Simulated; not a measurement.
`C[N](C)[Ti]1234([OH])([N](C)C)[C@H]5[C@@H]1[C@@H]2[C@@H]3[C@H]54` and `C[N](C)[Ti]1234([F])([N](C)C)[C@H]5[C@@H]1[C@@H]2[C@@H]3[C@H]54` differ in one atom or group.

PBE0-D4/def2-TZVP geometries, multiplicity 1. Each molecule was computed in one conformer, which needn't be the lowest.

Scalar relativity is left out up to krypton.

```json
{"property": "HOMO energy (PBE0/def2-TZVPP) / eV", "`C[N](C)[Ti]1234([OH])([N](C)C)[C@H]5[C@@H]1[C@@H]2[C@@H]3[C@H]54`": "-5.80"}
{"property": "HOMO energy (B3LYP/def2-TZVPP) / eV", "`C[N](C)[Ti]1234([OH])([N](C)C)[C@H]5[C@@H]1[C@@H]2[C@@H]3[C@H]54`": "-5.62"}
{"property": "LUMO energy (PBE0/def2-TZVPP) / eV", "`C[N](C)[Ti]1234([OH])([N](C)C)[C@H]5[C@@H]1[C@@H]2[C@@H]3[C@H]54`": "-0.82"}
{"property": "HOMO–LUMO gap (PBE/def2-TZVPP) / eV", "`C[N](C)[Ti]1234([OH])([N](C)C)[C@H]5[C@@H]1[C@@H]2[C@@H]3[C@H]54`": "2.86"}
{"property": "size of the dipole moment (ωB97M-V/def2-TZVPP) / D", "`C[N](C)[Ti]1234([OH])([N](C)C)[C@H]5[C@@H]1[C@@H]2[C@@H]3[C@H]54`": "1.47"}
{"property": "size of the dipole moment (PBE/def2-TZVPP) / D", "`C[N](C)[Ti]1234([OH])([N](C)C)[C@H]5[C@@H]1[C@@H]2[C@@H]3[C@H]54`": "1.73"}
```

(1) What does the change do to each property? (Estimate.)

## Answers

(1) The calculation gave: 
```
                                          property  `C[N](C)[Ti]1234([F])([N](C)C)[C@H]5[C@@H]1[C@@H]2[C@@H]3[C@H]54`  shift
                HOMO energy (PBE0/def2-TZVPP) / eV                                                              -5.88  -0.08
               HOMO energy (B3LYP/def2-TZVPP) / eV                                                              -5.70  -0.08
                LUMO energy (PBE0/def2-TZVPP) / eV                                                              -0.99  -0.17
               HOMO–LUMO gap (PBE/def2-TZVPP) / eV                                                               2.73  -0.13
size of the dipole moment (ωB97M-V/def2-TZVPP) / D                                                               2.14   0.67
    size of the dipole moment (PBE/def2-TZVPP) / D                                                               2.08   0.35
```

With PBE0 the HOMO falls by 0.08 eV and the LUMO falls by 0.17 eV, so the gap narrows by about 0.09 eV. PBE moves the HOMO by -0.07 eV and ωB97M-V by -0.06 eV. Dipoles are sizes alone; their direction can turn.

B3LYP here is the variant with VWN-RPA as its local correlation; programs differ in this.

Positive LUMOs are unbound, so they and the gaps depend on the basis.

Wall-clock times of runs on species here (30 to 31 atoms): PBE0-D4/def2-TZVPP single point (2 runs), 2.8 to 3.2 s each; B97M-V/def2-TZVPP single point (2 runs), 3.9 to 4.4 s each; wB97M-V/def2-TZVPP single point (2 runs), 6 to 6.5 s each; PBE0-D4/def2-TZVP relaxation (2 runs), 27 to 58 s each. They ran on one NVIDIA H100 GPU, with 10 to 11 threads of AMD EPYC 7R13. The hosts were shared, so the times are rough. The program was a development build.
